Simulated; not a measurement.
One change: `C[S][Zn][NH2]` becomes `C[S][Zn][Br]`.

PBE0-D4/def2-TZVP geometries, multiplicity 1. Each molecule was computed in one conformer, which needn't be the lowest.

Scalar relativity is left out up to krypton.

```tsv
property	`C[S][Zn][NH2]`
HOMO energy (ωB97M-V/def2-TZVPP) / eV	-8.83
HOMO–LUMO gap (PBE/def2-TZVPP) / eV	4.19
size of the dipole moment (ωB97M-V/def2-TZVPP) / D	1.01
HOMO–LUMO gap (PBE0/def2-TZVPP) / eV	6.17
HOMO energy (PBE/def2-TZVPP) / eV	-5.48
size of the dipole moment (PBE/def2-TZVPP) / D	1.04
```

Problem. Give the same properties after the change, and the shifts. (Best estimate.)

Solution. The program gave:
```tsv
property	`C[S][Zn][Br]`	shift
HOMO energy (ωB97M-V/def2-TZVPP) / eV	-9.23	-0.40
HOMO–LUMO gap (PBE/def2-TZVPP) / eV	3.80	-0.39
size of the dipole moment (ωB97M-V/def2-TZVPP) / D	1.92	0.91
HOMO–LUMO gap (PBE0/def2-TZVPP) / eV	5.82	-0.35
HOMO energy (PBE/def2-TZVPP) / eV	-5.88	-0.40
size of the dipole moment (PBE/def2-TZVPP) / D	2.00	0.96
```

With PBE0 the HOMO falls by 0.42 eV and the LUMO falls by 0.76 eV, so the gap narrows by about 0.34 eV. PBE moves the HOMO by -0.40 eV and ωB97M-V by -0.40 eV. The zero-point energy changes by -62.6 kJ/mol with -6 modes. Dipoles are sizes alone; their direction can turn.

Spin–orbit coupling is left out; it splits and shifts lone-pair levels of the heavy atoms by tenths of an eV.

Positive LUMOs are unbound, so they and the gaps depend on the basis.

Wall times of runs on species here (7 to 9 atoms): PBE0-D4/def2-TZVPP single point (2 runs), 2.1 to 3.1 s each; B97M-V/def2-TZVPP single point (2 runs), 4.6 to 9 s each; wB97M-V/def2-TZVPP single point (2 runs), 6.5 to 11 s each; PBE0-D4/def2-TZVP relaxation (2 runs), 27 to 47 s each; PBE0-D4/def2-TZVP vibrational analysis (2 runs), 73 s to 2 min each. They ran on 4 threads of Arm Neoverse V1 or Intel Xeon Platinum 8581C. The hosts were shared, and the program was a development build.
